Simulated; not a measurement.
Reactions of C₃H₅BCl₂ (`C=CCB(Cl)Cl`).

Isolated molecules relaxed with PBE0-D4/def2-TZVP; ΔE leaves out vibrations. CBS: MP2 limit from def2 TZ/QZ plus the TZ coupled-cluster correction, frozen cores. This one scheme is used for every species. DFT in def2-TZVPP. B3LYP here is the variant with VWN-RPA as its local correlation; programs differ in this. Elements past krypton have def2 core potentials. For I outer-core shells are correlated without core-valence functions, which leaves a few kJ/mol of doubt a bond. Each species was taken in one conformer, which may not be the lowest.

| reaction | HF/CBS(def2) (eV) | B3LYP-D4 (eV) | CCSD(T)/CBS(def2) (eV) |
| --- | --- | --- | --- |
| `C=CCB(Cl)Cl` + HI → `ClB(Cl)I` + `C=CC` | -0.39 | -0.44 | -0.47 |
| `C=CCB(Cl)Cl` + `CC(=O)O` → `C=CCOC(C)=O` + `ClBCl` | 0.74 | 0.84 | 0.88 |
| `C=CCB(Cl)Cl` + `O=CO` → `C=CCOC=O` + `ClBCl` | 0.70 | 0.84 | 0.88 |
| `C=CCB(Cl)Cl` + `[SiH3]S` → `C=CS[SiH3]` + `CB(Cl)Cl` | 0.08 | -0.01 | 0.04 |
| `C=CCB(Cl)Cl` + `BO` → `BOC=C` + `CB(Cl)Cl` | 0.14 | 0.19 | 0.29 |
| `C=CCB(Cl)Cl` + `ClBCl` → `ClB(Cl)B(Cl)Cl` + `C=CC` | 0.24 | 0.16 | 0.21 |
| `C=CCB(Cl)Cl` + H₂ → `ClBCl` + `C=CC` | -0.45 | -0.16 | -0.13 |
| `C=CCB(Cl)Cl` + `CCS` → `CCB(Cl)Cl` + `C=CCS` | 0.03 | 0.04 | 0.04 |
| `C=CCB(Cl)Cl` + `OI` → `ClB(Cl)I` + `C=CCO` | -1.18 | -1.01 | -1.07 |
| `C=CCB(Cl)Cl` + `OCC(F)(F)F` → `FC(F)(F)COB(Cl)Cl` + `C=CC` | -1.32 | -1.25 | -1.18 |

Largest T1 diagnostic: 0.016, for `O=CO`.

Wall times of runs on species here: PBE0-D4/def2-TZVP vibrational analysis (22 runs), 0.15 s to 3.8 min each. They ran on 2 to 4 threads of various AMD EPYC, Arm Neoverse and Intel Xeon processors (where recorded), plus one NVIDIA H100 GPU for one of the runs. Some shared hosts and GPUs; development build.
